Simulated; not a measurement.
Species: Nd40+. Configuration: [Ar] 3d2. All-electron calculation, Dirac Kohn-Sham, PBE, spin-unpolarised, spherical densities, finite nucleus; open shells fill j = l - 1/2 first; Fermi nuclear charge, rms radius 4.9123 fm. Program: a radial shooting solver on a logarithmic mesh with Libxc functionals.

Spin-orbit splittings of the eigenvalues, e(l+1/2) - e(l-1/2), with zeta = 2 splitting/(2l+1) and mean radii in bohr:

shell  occ.  splitting (eV)  zeta (eV)  <r> j=l-1/2  <r> j=l+1/2
2p        6           527.4      351.6      0.08353      0.08977
3p        6           125.5      83.69       0.2359       0.2459
3d        2           29.30      11.72       0.2140       0.2171

Timing: the calculation behind this took 0.07 s of wall time on one thread (processor not recorded).
